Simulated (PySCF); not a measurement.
Rh(C5H4OH)(CO)2, C7H5O3Rh (singlet state).
Bonds: Rh1–C2, Rh1–C4, Rh1–C5, Rh1–C6, Rh1–C7, Rh1–C13, Rh1–C15, C2–O3, C2–C4, C2–C7, C4–C5, C5–C6, C6–C7, C13–O14, C15–O16. Hydrogens: H8 on O3; H9 on C4; H10 on C5; H11 on C6; H12 on C7.

Computed by this run: PBE0-D3(BJ)/def2-SVP geometry optimisation, gas phase, def2 core potentials past Kr in PySCF 2.14.0; density fitting, grid level 1; the optimiser is geomeTRIC in internal coordinates, started from a GFN2-xTB structure with every atom displaced at random (about 0.03 Å).

Step 0: E = -16464.9757 eV
```
atom  x, y, z in Å  |  force x, y, z in eV/Å
Rh1     0.0933   -0.3424   -0.9486   -2.992   1.807  -0.788
C2     -0.5728    0.8194    1.0386    2.076   2.648   0.640
O3     -1.4382    1.8706    1.2950    2.961   0.933  -0.797
C4     -0.9246   -0.5224    0.9719   -7.710  -0.906   1.749
C5      0.0983   -1.4032    0.9560    2.711  -0.677   0.490
C6      1.2386   -0.5391    0.8224    1.341  -1.502   0.758
C7      0.8717    0.8172    0.9609   -2.098   1.004   0.139
H8     -0.8487    2.7252    1.2277   -1.863  -2.449   0.180
H9     -2.0466   -0.7948    1.2687    2.341   0.377  -1.158
H10     0.0942   -2.4594    1.1629   -0.056  -0.388  -0.167
H11     2.2480   -0.8947    0.9564    0.523  -0.083  -0.305
H12     1.5200    1.6688    1.1166    0.263   0.210  -0.266
C13     1.1589   -0.4817   -2.3654    0.863  -0.753   0.620
O14     1.9131   -0.6392   -3.1977    1.043   0.041  -1.752
C15    -1.3234   -0.0344   -2.2078    1.346  -0.434   1.254
O16    -2.1162    0.1761   -2.9912   -0.748   0.173  -0.596
```

Task: Estimate the geometry and energy of step 1. (The exact step hangs on the optimiser's Hessian estimate; all steps are aligned on step 0, rigid shifts and turns removed.)

Result: E = -16465.9290 eV, largest force 1.410 eV/Å
```
atom  x, y, z in Å  |  force x, y, z in eV/Å
Rh1     0.0664   -0.3153   -0.9459   -0.703   0.708  -0.703
C2     -0.5546    0.8254    1.0528    0.239   0.152   0.140
O3     -1.3970    1.8483    1.2760    0.574  -0.023  -0.281
C4     -1.0494   -0.5226    0.9769    0.792   0.052   0.362
C5      0.0925   -1.3602    0.9945    0.696  -0.934   0.356
C6      1.2880   -0.5615    0.8428   -1.249  -0.286   0.590
C7      0.8581    0.8090    0.9514   -0.240   0.636   0.222
H8     -0.8817    2.6577    1.1889   -0.163   0.210   0.014
H9     -2.0889   -0.7829    1.1602   -0.029  -0.165  -0.225
H10     0.0917   -2.4298    1.1817   -0.074  -0.176  -0.266
H11     2.3144   -0.9256    0.9257   -0.140   0.058  -0.190
H12     1.5162    1.6702    1.0620   -0.040   0.072  -0.215
C13     1.2464   -0.5009   -2.3658    0.229  -0.346   0.183
O14     1.9969   -0.6236   -3.2259   -0.163   0.130   0.041
C15    -1.3496   -0.0160   -2.1295    0.742  -0.137   0.186
O16    -2.1837    0.1940   -2.8792   -0.472   0.049  -0.212
```

The energy changes by -0.9533 eV. The first-order estimate −F·Δx gives -1.9520 eV and the mean of the old and new forces, exact on a quadratic surface, -0.9383 eV. The step makes an angle of 59° with the force vector and moves no atom by more than 0.132 Å.

What follows is the cost of the whole optimisation. The run took 5.0 min wall on one thread of an AMD EPYC 9R14, on a shared host, and the process peaked at 0.94 GiB of memory.
